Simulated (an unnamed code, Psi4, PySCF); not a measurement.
Species: H3O, charge 0, multiplicity 2. SMILES: O.[H]
Structure (B3LYP-D3(BJ)/def2-TZVP (unnamed code) minimum search):
```
O
H 1 0.9628
H 1 0.9639 2 105.17
H 3 2.2062 1 168.20 2 0.00
```
Charge 0, spin multiplicity 2.

Quantity: size of the dipole moment, in D. Set-up: UHF or UKS for open shells; 6-311+G** with 5d; spin-orbit terms left out; 6-31G* and kin with 6d, 5d where marked; no dispersion term unless named; LANL2DZ all-electron up to Ne; non-relativistic. Ab initio and DFT rows: single points at B3LYP-D3(BJ) geometries (unnamed code).

```json
[
 {"level": "PBE/STO-3G", "program": "unnamed code", "size of the dipole moment (D)": "1.68"},
 {"level": "PBE/6-31G*", "program": "unnamed code", "size of the dipole moment (D)": "2.13"},
 {"level": "BP86/def2-SVP", "program": "PySCF", "size of the dipole moment (D)": "1.99"},
 {"level": "B3LYP/LANL2DZ", "program": "unnamed code", "size of the dipole moment (D)": "2.64"},
 {"level": "B3LYP/6-31G", "program": "unnamed code", "size of the dipole moment (D)": "2.52"},
 {"level": "B3LYP/6-31G*", "program": "unnamed code", "size of the dipole moment (D)": "2.14"},
 {"level": "B3LYP/6-31G**", "program": "unnamed code", "size of the dipole moment (D)": "2.10"},
 {"level": "B3LYP/6-311+G**", "program": "unnamed code", "size of the dipole moment (D)": "2.24"},
 {"level": "wB97X-D/6-31G*", "program": "Psi4", "size of the dipole moment (D)": "2.21"},
 {"level": "wB97X-D/6-311+G**", "program": "Psi4", "size of the dipole moment (D)": "2.26"}
]
```

No value to compare with is used here. The 10 habitual levels span 1.68 (PBE/STO-3G) to 2.64 D (B3LYP/LANL2DZ).

The levels are drawn from those run, B3LYP/6-31G* more often than the rest, none by its result; left out are runs that failed, that the program found above a lower state of the same kind, or whose <S^2> lies over 0.5 above the pure value.
